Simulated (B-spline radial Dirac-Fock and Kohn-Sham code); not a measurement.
Radiative decay of the 3p3/2 hole in Hs⁷⁺

System: the Hs⁷⁺ ion, configuration [Rn] 5f14 6d1 (predicted ground configuration).

Input file task.json (cfg lists n, l and occupation; rrms is the nuclear radius in fm):

```json
{"items": [{
  "Z": 108,
  "q": 7,
  "cfg": [[1, 0, 2], [2, 0, 2], [2, 1, 6], [3, 0, 2], [3, 1, 6], [3, 2, 10], [4, 0, 2], [4, 1, 6], [4, 2, 10], [4, 3, 14], [5, 0, 2], [5, 1, 6], [5, 2, 10], [5, 3, 14], [6, 0, 2], [6, 1, 6], [6, 2, 1]],
  "A": 269,
  "rrms": 5.9666,
  "do": ["binding", "quiet", "decay"],
  "holes": ["K", "L1", "L2", "L3", "M1", "M2", "M3", "M4", "M5", "N1", "N2", "N3", "N4", "N5", "N6", "N7"]
}]}
```

Launch: `python xray_run.py task.json out`

Model: independent-particle rates on relativistic LDA orbitals of the hole state (multipoles up to L = 3, Coulomb Auger matrix elements, transition energies from Dirac-Fock). Program: a radial atomic solver.

| line | multipole | energy (eV) | rate (s⁻¹) | share (%) |
| --- | --- | --- | --- | --- |
| M3-M4 | E1 | 746.0 | 3.41e+11 | 0.0613 |
| M3-M5 | E1 | 1118.6 | 1.13e+13 | 2.04 |
| M3-N1 | E1 | 4067.4 | 9.33e+13 | 16.8 |
| M3-N2 | E2 | 4301.8 | 3.71e+11 | 0.0667 |
| M3-N3 | E2 | 4896.7 | 3.32e+11 | 0.0596 |
| M3-N4 | E1 | 5258.8 | 3.97e+13 | 7.14 |
| Mγ | E1 | 5358.8 | 2.83e+14 | 50.8 |
| M3-N6 | E2 | 5835.8 | 1.01e+12 | 0.182 |
| M3-N7 | E2 | 5864.0 | 6.05e+12 | 1.09 |
| M3-O1 | E1 | 6038.2 | 2.57e+13 | 4.62 |
| M3-O2 | E2 | 6141.3 | 9.16e+10 | 0.0165 |
| M3-O3 | E2 | 6303.4 | 1.06e+11 | 0.0191 |
| M3-O4 | E1 | 6454.8 | 1.04e+13 | 1.87 |
| M3-O5 | E1 | 6478.6 | 7.66e+13 | 13.8 |
| M3-P1 | E1 | 6593.7 | 5.97e+12 | 1.07 |
| M3-O6 | E2 | 6656.5 | 1.18e+11 | 0.0212 |
| M3-O7 | E2 | 6660.9 | 7.24e+11 | 0.130 |
| M3-P4 | E1 | 6708.7 | 1.66e+11 | 0.0299 |
| M3-P5 | E1 | 6711.6 | 1.25e+12 | 0.224 |

The listed lines hold 100.0 % of the radiative rate. The radiative width is 0.366 eV in the length form and 0.365 eV in the velocity form; the two differ because the transition energies are not eigenvalue differences of the potential that gave the orbitals.

Values without a named source are computed, but for edge energies of neutral atoms, which are taken from tables.
